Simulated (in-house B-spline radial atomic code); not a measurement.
Mc⁴⁺. Computed with a B-spline radial atomic code. Model: all-electron spherical atom, spin shells full or empty, radial basis limit, no spin-orbit coupling, Breit or QED, empty-state partial waves extrapolated as (l+1/2)^-4, RPA, G0W0 and static COHSEX of the highest shell as one setting changes (uncorrelated shells keep exact exchange).

Configuration taken from the isoelectronic series.

Empty levels are discrete states of a finite basis, so the steps are uneven.

Without the two-electron picture change, core correlation of heavy ions comes too large.

Given: element Mc; charge 4; filled core Rn; hamiltonian one-electron scalar X2C; mean-field start r2SCAN; highest l of empty states 9; nuclear rms radius 6.1036 fm; lowest nl shells left uncorrelated 14; highest mean-field shell 7s up; box radius 11.96 bohr.

Shell: 5f 7 7, 6d 5 5, 7s 1 0 (electrons up and down).

| highest empty level kept (hartree) | RPA correlation energy (hartree) | G0W0 level (eV) | G0W0 minus most complete (meV) | COHSEX level (eV) | linearised minus solved G0W0 (meV) |
| --- | --- | --- | --- | --- | --- |
| 8.33 | -1.4781 | -59.88 | 367.3 | -61.637 | -48.1 |
| 16.67 | -1.7625 | -60.066 | 180.8 | -62.11 | -52.9 |
| 29.17 | -1.9831 | -60.161 | 86.3 | -62.365 | -55.5 |
| 50 | ? | ? | ? | ? | ? |
| 83.33 | ? | ? | ? | ? | ? |
| 150 | -2.2652 | -60.242 | 5.4 | -62.608 | -57.8 |
| 250 | -2.2835 | -60.245 | 2.3 | -62.619 | -57.9 |
| 500 | -2.2911 | -60.246 | 0.5 | -62.626 | -58 |
| 1000 | -2.2925 | -60.247 | 0.2 | -62.628 | -58 |
| 2083.3 | -2.2932 | -60.247 | 0 | -62.628 | -58 |
| 5000 | -2.2934 | -60.247 | 0 | -62.629 | -58 |
| 16667 | -2.2934 | -60.247 | 0 | -62.629 | -58 |

(1) What follows for highest empty level kept = 83.33?

(2) What follows for highest empty level kept = 50?

Results:

(1) RPA correlation energy -2.2138 hartree; G0W0 level -60.228 eV; G0W0 minus most complete 18.7 meV; COHSEX level -62.567 eV; linearised minus solved G0W0 -57.4 meV.

(2) RPA correlation energy -2.1289 hartree; G0W0 level -60.206 eV; G0W0 minus most complete 40.7 meV; COHSEX level -62.497 eV; linearised minus solved G0W0 -56.8 meV.

Run times: 12 timed runs behind this needed 2.8 to 4.3 s of wall time each (median 3.5 s), on one thread of Arm Neoverse N1. The hosts were shared with other jobs, which can slow a run.
